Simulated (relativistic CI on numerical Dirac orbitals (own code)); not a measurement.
**Inner-shell lines of Gd⁴⁵⁺**

Calculated at this level of theory: Dirac-Coulomb-Breit CI, separate exchange-only KLI orbitals for each configuration, model QED, unscaled Slater integrals (own radial code, finite nucleus).

Configurations in the expansion (outside the closed core 1s2 2p6 3s2 3p6): 2s2 3d, 2s 3d 4p. Levels of other configurations are missing.

The table holds the strongest lines. The upper levels have an inner-shell vacancy. Auger decay, open to those above the ionisation limit, is not computed, and radiative decays to configurations outside the model are missing too. Absolute energies can be off by a few tenths of a per cent, so close lines can change order. LS names give the leading component, which can be well under half, for lower levels too. Brackets number the levels in order of energy.

```csv
λ (Å),Upper,Lower,A (s⁻¹),gA (s⁻¹)
1.38519,2s 3d 4p 4F°_3/2 [3],2s2 3d 2D_5/2 [2],6.44e+10,2.58e+11
1.38452,2s 3d 4p 4F°_5/2 [5],2s2 3d 2D_5/2 [2],1.21e+12,7.24e+12
1.38412,2s 3d 4p 4D°_3/2 [6],2s2 3d 2D_5/2 [2],1.23e+12,4.92e+12
1.37921,2s 3d 4p 4F°_3/2 [3],2s2 3d 2D_3/2 [1],3.08e+13,1.23e+14
1.37886,2s 3d 4p 4P°_5/2 [7],2s2 3d 2D_5/2 [2],2.60e+13,1.56e+14
1.37875,2s 3d 4p 4D°_1/2 [4],2s2 3d 2D_3/2 [1],5.37e+13,1.07e+14
1.37873,2s 3d 4p 4F°_7/2 [8],2s2 3d 2D_5/2 [2],5.64e+13,4.51e+14
1.37855,2s 3d 4p 4F°_5/2 [5],2s2 3d 2D_3/2 [1],5.67e+13,3.40e+14
1.37815,2s 3d 4p 4D°_3/2 [6],2s2 3d 2D_3/2 [1],3.14e+13,1.26e+14
1.37695,2s 3d 4p 2D°_3/2 [9],2s2 3d 2D_5/2 [2],5.39e+13,2.16e+14
1.37689,2s 3d 4p 2F°_5/2 [10],2s2 3d 2D_5/2 [2],3.77e+13,2.26e+14
1.37516,2s 3d 4p 4D°_5/2 [12],2s2 3d 2D_5/2 [2],2.51e+12,1.51e+13
1.37444,2s 3d 4p 2F°_5/2 [14],2s2 3d 2D_5/2 [2],7.22e+10,4.33e+11
1.37443,2s 3d 4p 4F°_7/2 [15],2s2 3d 2D_5/2 [2],2.25e+12,1.80e+13
1.37438,2s 3d 4p 4P°_3/2 [16],2s2 3d 2D_5/2 [2],5.65e+11,2.26e+12
1.37294,2s 3d 4p 4P°_5/2 [7],2s2 3d 2D_3/2 [1],6.26e+10,3.76e+11
1.37105,2s 3d 4p 2D°_3/2 [9],2s2 3d 2D_3/2 [1],1.69e+12,6.78e+12
1.37099,2s 3d 4p 2F°_5/2 [10],2s2 3d 2D_3/2 [1],5.27e+12,3.16e+13
1.36948,2s 3d 4p 4D°_3/2 [11],2s2 3d 2D_3/2 [1],3.90e+13,1.56e+14
1.36927,2s 3d 4p 4D°_5/2 [12],2s2 3d 2D_3/2 [1],6.06e+12,3.64e+13
1.36912,2s 3d 4p 2D°_5/2 [19],2s2 3d 2D_5/2 [2],5.54e+13,3.33e+14
1.36912,2s 3d 4p 4D°_7/2 [20],2s2 3d 2D_5/2 [2],4.12e+13,3.30e+14
1.36904,2s 3d 4p 4P°_1/2 [13],2s2 3d 2D_3/2 [1],1.28e+13,2.57e+13
1.36855,2s 3d 4p 2F°_5/2 [14],2s2 3d 2D_3/2 [1],9.37e+13,5.62e+14
1.36849,2s 3d 4p 4P°_3/2 [16],2s2 3d 2D_3/2 [1],5.64e+13,2.26e+14
1.36831,2s 3d 4p 2P°_3/2 [21],2s2 3d 2D_5/2 [2],1.03e+14,4.11e+14
1.36811,2s 3d 4p 2P°_1/2 [17],2s2 3d 2D_3/2 [1],9.40e+13,1.88e+14
1.36735,2s 3d 4p 2D°_5/2 [22],2s2 3d 2D_5/2 [2],3.95e+13,2.37e+14
1.36724,2s 3d 4p 2F°_7/2 [23],2s2 3d 2D_5/2 [2],6.28e+13,5.02e+14
1.3672,2s 3d 4p 2P°_3/2 [24],2s2 3d 2D_5/2 [2],4.27e+12,1.71e+13
1.36328,2s 3d 4p 2D°_5/2 [19],2s2 3d 2D_3/2 [1],5.60e+10,3.36e+11
1.36248,2s 3d 4p 2P°_3/2 [21],2s2 3d 2D_3/2 [1],4.31e+11,1.72e+12
1.36153,2s 3d 4p 2D°_5/2 [22],2s2 3d 2D_3/2 [1],6.18e+11,3.71e+12
1.36137,2s 3d 4p 2P°_3/2 [24],2s2 3d 2D_3/2 [1],2.54e+12,1.01e+13
1.36071,2s 3d 4p 2P°_1/2 [25],2s2 3d 2D_3/2 [1],2.16e+12,4.32e+12
```

The calculation behind this needed 0.21 s of wall time on one thread (processor not recorded).
